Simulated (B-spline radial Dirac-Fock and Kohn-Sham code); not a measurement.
# X-ray scattering factor of Er⁵⁺

System: erbium as Er⁵⁺ in the configuration [Kr] 4d10 4f10 5s2 5p5.

Input of the calculation (task.json; shells as n, l, electrons):

```json
{"items": [{
  "Z": 68,
  "q": 5,
  "cfg": [[1, 0, 2], [2, 0, 2], [2, 1, 6], [3, 0, 2], [3, 1, 6], [3, 2, 10], [4, 0, 2], [4, 1, 6], [4, 2, 10], [4, 3, 10], [5, 0, 2], [5, 1, 5]],
  "A": 166,
  "rrms": 5.2516,
  "do": ["scatter"],
  "s": [0.0, 0.06, 0.08, 0.1, 0.12, 0.15, 0.19, 0.24, 0.29, 0.36, 0.45, 0.56, 0.7, 0.87, 1.08, 1.34, 1.66, 2.06, 2.56, 3.18, 3.94, 4.9, 6.08],
  "pz": [0, 0.1, 0.2, 0.3, 0.4, 0.5, 0.6, 0.8, 1.0, 1.2, 1.4, 1.6, 1.8, 2.0, 2.5, 3.0, 4.0, 5.0, 7.0, 10.0, 15.0, 20.0, 30.0, 40.0, 60.0, 100.0],
  "hv_scatter": [1000, 5000, 10000, 17479.3, 50000, 100000, 200000, 1000000]
}]}
```

Run with: `python xray_run.py task.json out`

The computed values come from a B-spline atomic structure program: Dirac-Fock densities. f₀ is the Fourier transform of the spherical electron density, S the Waller-Hartree incoherent function, and s = sin θ/λ. The electron scattering factor follows from the Mott-Bethe formula f_e = 0.023934 Å⁻¹·(Z − f₀)/s².

```tsv
s (Å⁻¹)	f₀	S	f_e (Å)
0	63.000	0.000	–
0.06	62.287	0.735	37.979
0.08	61.748	1.274	23.382
0.1	61.072	1.929	16.582
0.12	60.272	2.676	12.845
0.15	58.871	3.921	9.711
0.19	56.707	5.703	7.487
0.24	53.704	7.960	5.940
0.29	50.571	10.138	4.960
0.36	46.277	12.988	4.012
0.45	41.264	16.295	3.160
0.56	36.068	19.808	2.437
0.7	30.699	23.639	1.822
0.87	25.611	27.693	1.340
1.08	21.104	32.072	0.962
1.34	17.585	36.746	0.672
1.66	14.895	41.326	0.461
2.06	12.246	45.373	0.314
2.56	9.320	48.837	0.214
3.18	6.789	51.891	0.145
3.94	5.249	54.568	0.097
4.9	4.296	56.910	0.064
6.08	3.349	58.799	0.042
```

f₀ starts at the number of electrons, 63, and has fallen to half at s ≈ 0.68 Å⁻¹. The sum of ⟨r²⟩ over the electrons is 27.26 bohr². For an ion f_e diverges as s goes to zero, because of the net charge.
